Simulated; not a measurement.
The numbers below are computed, except where a source is named.
Fr3+, 84 electrons, occupied as [Hg] 6p4.

Level of theory: scalar-relativistic Kohn-Sham, PBEsol, spin-unpolarised, spherical densities, point nucleus (a radial shooting solver on a logarithmic mesh with Libxc functionals).

Energy parts (hartree):
part                       energy
total                 -24250.2939
kinetic                27941.8062
electron-nucleus      -60858.3426
Hartree                 9087.0854
exchange-correlation    -420.8429

Orbitals (lengths in bohr, moments of r in powers of bohr; <r^-3> diverges for s and p1/2; r(max) is where P^2 peaks):
orbital,occ.,eigenvalue (hartree),r(max),<r>,<r^-3>,<r^2>
1s,2,-3726.939,0.008944,0.01479,-,0.0003052
2s,2,-682.6537,0.05251,0.06219,-,0.004596
2p,6,-577.0121,0.04427,0.05720,37600,0.004006
3s,2,-169.1650,0.1483,0.1605,-,0.02947
3p,6,-139.4081,0.1497,0.1635,8923,0.03104
3d,10,-111.4172,0.1221,0.1484,1039,0.02576
4s,2,-41.69823,0.3315,0.3502,-,0.1383
4p,6,-31.96244,0.3520,0.3752,2272,0.1598
4d,10,-21.43760,0.3562,0.3914,237.7,0.1765
4f,14,-10.00987,0.3141,0.3971,51.11,0.1863
5s,2,-9.17902,0.7034,0.7492,-,0.6277
5p,6,-6.29985,0.7823,0.8468,487.3,0.8056
5d,10,-3.13676,0.9065,1.030,38.64,1.209
6s,2,-2.01213,1.559,1.706,-,3.245
6p,4,-1.35570,1.866,2.070,74.86,4.789

The highest occupied level is 6p at -36.891 eV. Summed over all electrons, <r^2> = 49.97 bohr^2, which gives a Langevin (diamagnetic) susceptibility term of -39.6 x 10^-6 cm^3/mol.

Run on one thread of a shared host, so times are rough (Intel(R) Xeon(R) Platinum 8375C CPU @ 2.90GHz): 0.17 s of CPU time, 0.17 s wall, 14 iterations on 2546 mesh points.
